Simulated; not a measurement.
Consider the cleavage of the Si–Sn bond: `[SiH3][SnH2][Cl]` + `CO[SiH](O)Br` → `CO[SiH](Br)O[SiH3]` + `[Cl][SnH3]`.

Isolated molecules relaxed with PBE0-D4/def2-TZVP; ΔE leaves out vibrations. CBS: MP2 limit from def2 TZ/QZ plus the TZ coupled-cluster correction, frozen cores. Functionals use def2-TZVPP. Elements past krypton have def2 core potentials. For Br, Sn outer-core shells are correlated without core-valence functions, which leaves a few kJ/mol of doubt a bond. Scalar relativity is left out up to krypton. Each species was taken in one conformer, which may not be the lowest.

`[SiH3][SnH2][Cl]`:

```xyz
8

Si    1.184   -0.034   -0.671
Sn   -1.105    0.198    0.454
Cl   -1.121   -1.424    2.149
H     1.302    0.958   -1.771
H     1.312   -1.407   -1.221
H     2.243    0.212    0.339
H    -1.372    1.679    1.257
H    -2.442   -0.183   -0.535
```

`CO[SiH](O)Br`:

Z-matrix (Å, degrees):
```
C
O 1 1.412
H 1 1.090 2 107.9
H 1 1.095 2 111.2 3 119.1
H 1 1.094 2 111.1 3 -119.4
Si 2 1.622 1 126.7 3 177.5
Br 6 2.230 2 108.1 1 -51.7
O 6 1.621 2 109.4 1 -172.8
H 6 1.472 2 113.4 1 67.6
H 8 0.959 6 118.5 2 58.9
```

`CO[SiH](Br)O[SiH3]`:

```xyz
13

C    -0.541    2.373   -0.687
O    -0.353    0.974   -0.690
Si   -0.765   -0.045    0.500
Br    0.175    0.635    2.401
O    -0.229   -1.512    0.116
Si    1.128   -2.433   -0.032
H    -0.174    2.762   -1.637
H     0.018    2.841    0.129
H    -1.600    2.633   -0.586
H    -2.221   -0.091    0.724
H     2.307   -1.574   -0.305
H     1.341   -3.192    1.224
H     0.913   -3.372   -1.158
```

`[Cl][SnH3]`:

Cartesian coordinates in Å:
```
Cl 0.419 1.638 1.327
Sn -0.036 -0.141 -0.114
H -0.725 0.548 -1.508
H -1.117 -1.155 0.718
H 1.459 -0.889 -0.423
```

| level | ΔE (kJ/mol) |
| --- | --- |
| PBE0 | -56.4 |
| CCSD/def2-TZVPP | -78.6 |
| MP2/def2-QZVPP | -74.6 |
| HF/CBS(def2) | -100.9 |

(1) What does CCSD(T)/CBS give? (Best estimate.)

Largest T1 diagnostic among the species: 0.012.

Answers

(1) Computed: -70.6 kJ/mol. The listed levels differ from it by 14.2, -8.0, -4.0, -30.3 kJ/mol.

From PBE to PBE0 (25 % exact exchange), in def2-TZVPP and without D4, ΔE moves by −8.4 kJ/mol. In def2-TZVPP, CCSD(T) changes the Hartree–Fock value by +22.5 kJ/mol (the triples alone add +3.0 kJ/mol) and MP2 changes it by +21.4 kJ/mol.

CCSD(T)/CBS has its own doubt, a few kJ/mol and more with outer-core shells, so smaller differences from it don't rank the levels.

Wall-clock times of runs on species here (5 to 13 atoms): PBE0-D4/def2-TZVPP single point (4 runs), 1.1 to 7 s each on 2 threads, plus one NVIDIA H100 GPU for one of the runs; MP2/def2-QZVPP single point (4 runs), 4.4 to 22 s each on 2 threads, plus one NVIDIA H100 GPU for 2 of the runs; CCSD(T)/def2-TZVPP single point (4 runs), 5.5 to 80 s each on 2 threads, plus one NVIDIA H100 GPU for 2 of the runs; PBE0-D4/def2-TZVP relaxation (4 runs), 5.5 to 77 s each on 2 threads, plus one NVIDIA H100 GPU for 2 of the runs; PBE0-D4/def2-TZVP vibrational analysis (2 runs), 15 s to 2.5 min each on 2 threads. The processor was AMD EPYC 7R13 (where recorded). Some hosts and some GPUs were shared, and the program was a development build.
